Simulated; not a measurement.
Z-matrix (Å, degrees):
```
B
Si 1 2.0170
Si 1 2.0172 2 115.07
Si 1 2.0700 2 111.28 3 -127.56
Si 1 2.0818 2 110.38 4 -106.53
Si 4 2.3663 1 119.15 2 -50.14
H 6 1.5114 4 107.31 1 172.45
Si 6 2.3561 7 111.74 4 -121.54
H 8 1.5037 6 113.19 7 45.77
H 8 1.5096 9 108.49 6 122.31
Si 8 2.3556 9 113.01 10 122.24
H 11 1.5116 8 111.51 9 -45.38
Si 11 2.3586 12 111.69 5 -123.41
H 13 1.5035 11 112.54 12 41.88
H 13 1.5105 14 107.94 11 119.66
Si 13 2.3585 14 113.53 15 120.92
H 16 1.5111 13 111.18 14 -47.77
Si 6 2.3590 7 111.75 4 123.49
H 18 1.5036 6 112.64 7 -41.55
H 18 1.5107 19 107.86 6 -119.52
Si 4 2.3664 1 119.23 2 179.69
H 21 1.5114 4 107.35 1 -172.47
Si 21 2.3562 22 111.58 4 121.24
H 23 1.5037 21 113.01 22 -45.51
H 23 1.5096 24 108.49 9 179.16
Si 23 2.3555 24 113.17 9 56.84
H 26 1.5115 23 111.67 24 45.67
Si 21 2.3588 22 111.75 4 -123.64
H 28 1.5036 21 112.57 22 41.75
H 28 1.5106 29 107.89 21 119.58
Si 28 2.3585 29 113.53 30 120.77
H 31 1.5111 28 111.12 29 -47.49
Si 26 2.3589 27 111.69 5 123.23
H 33 1.5036 26 112.59 27 -41.71
H 33 1.5106 34 107.91 26 -119.63
Si 3 2.3695 1 114.16 2 57.29
H 36 1.5103 3 109.95 1 -177.38
Si 36 2.3570 37 111.63 3 120.70
H 38 1.5026 36 113.82 37 -45.04
H 38 1.5111 39 108.32 34 175.73
Si 38 2.3557 39 113.29 34 57.12
H 41 1.5131 38 111.73 39 42.95
Si 41 2.3555 42 111.79 5 122.60
H 43 1.5025 41 113.25 42 -43.22
H 43 1.5109 44 108.33 14 -175.79
Si 43 2.3569 44 113.70 14 63.20
H 46 1.5105 43 111.57 44 45.37
Si 36 2.3585 37 111.53 3 -125.01
H 48 1.5038 36 112.88 37 45.73
H 48 1.5111 49 107.86 46 -119.47
Si 2 2.3712 1 113.54 3 58.68
H 51 1.5103 2 109.94 1 -177.85
Si 51 2.3566 52 111.62 2 120.71
H 53 1.5025 51 113.86 52 -44.86
H 53 1.5112 54 108.30 19 175.76
Si 53 2.3557 54 113.31 19 57.37
H 56 1.5128 53 111.82 54 42.84
Si 56 2.3555 57 111.88 4 122.53
H 58 1.5024 56 113.28 57 -43.13
H 58 1.5111 59 108.33 29 -175.82
Si 58 2.3565 59 113.75 29 63.28
H 61 1.5105 58 111.54 59 45.23
Si 51 2.3583 52 111.57 2 -124.85
H 63 1.5037 51 112.87 52 45.85
H 63 1.5111 64 107.89 49 -179.68
```
Charge 0, spin multiplicity 2.

### Question
Predict the dipole moment, highest occupied spin orbital, vertical electron affinity (Delta-SCF) and total energy from PBE-D3(BJ)/def2-SVP.

### Answer

* **dipole moment**: 0.19 D
* **highest occupied spin orbital**: -5.81 eV
* **vertical electron affinity (Delta-SCF)**: 4.10 eV
* **total energy**: -8146.0071 Ha
